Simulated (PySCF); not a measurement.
Molecule: `C#C/C(=C\F)CF`, C₅H₄F₂.

Cartesian coordinates in Å; atom numbers follow the order of the lines, from 1:
```xyz
11

C    -1.0096    2.2495    0.2008
C    -0.4487    1.1924    0.1098
C     0.2174   -0.0512    0.0007
C     1.5441   -0.1652    0.0220
F     2.3524    0.8933    0.1488
C    -0.6737   -1.2542   -0.1476
F     0.0496   -2.4117   -0.2495
H    -1.4922    3.1775    0.2804
H     2.0821   -1.0975   -0.0589
H    -1.3327   -1.3585    0.7232
H    -1.2832   -1.1718   -1.0559
```

Frames of a GFN2-xTB Langevin trajectory at 300 K; GIAO PBE0/pcSseg-1 shieldings in PySCF 2.14.0 with density-fitted response routines, gas phase, non-relativistic; equivalent atoms averaged within each frame.

δ = σ(ref) − σ, references computed at the same level: 13C (186.93 ppm) and 1H (31.72 ppm) against TMS; 19F (170.95 ppm) against CFCl3. The references are static minima.

Task: How do the shifts (ppm) fluctuate along the trajectory?

Result: 
| time (fs) | C4 | C3 | C1 | C6 | C2 | F5 | F7 | H9 | H10/H11 | H8 |
| --- | --- | --- | --- | --- | --- | --- | --- | --- | --- | --- |
| 250 | 168.5 | 112.7 | 97.5 | 88.8 | 79.0 | -105.4 | -241.3 | 7.24 | 5.34 | 3.38 |
| 425 | 180.1 | 106.1 | 97.0 | 87.4 | 77.0 | -68.7 | -226.1 | 8.38 | 6.19 | 3.97 |
| 625 | 174.8 | 111.6 | 101.4 | 87.0 | 88.1 | -94.0 | -226.2 | 7.80 | 5.45 | 3.07 |
| 800 | 167.4 | 107.7 | 102.9 | 86.2 | 82.1 | -112.0 | -253.2 | 7.19 | 5.59 | 3.06 |
| 1000 | 170.6 | 110.7 | 100.5 | 86.8 | 77.5 | -117.5 | -239.6 | 7.49 | 5.56 | 2.13 |
| mean of frames | 172.3 | 109.8 | 99.9 | 87.2 | 80.8 | -99.5 | -237.3 | 7.62 | 5.63 | 3.12 |
| standard deviation | 5.2 | 2.8 | 2.5 | 1.0 | 4.6 | 19.3 | 11.4 | 0.49 | 0.33 | 0.66 |

5 frames give an uncertainty of the mean of about the standard deviation over 2.2 at best, since frames this close in time may not be independent; classical motion lacks zero-point vibration, and the reference would need the same averaging.

Cost: 5 timed runs behind this (PBE0/pcSseg-1 NMR shielding; inputs of 11 atoms) needed 5.2 to 5.3 s of wall time each (median 5.2 s), on one thread of AMD EPYC 9R45. The hosts were shared with other jobs, which can slow a run.
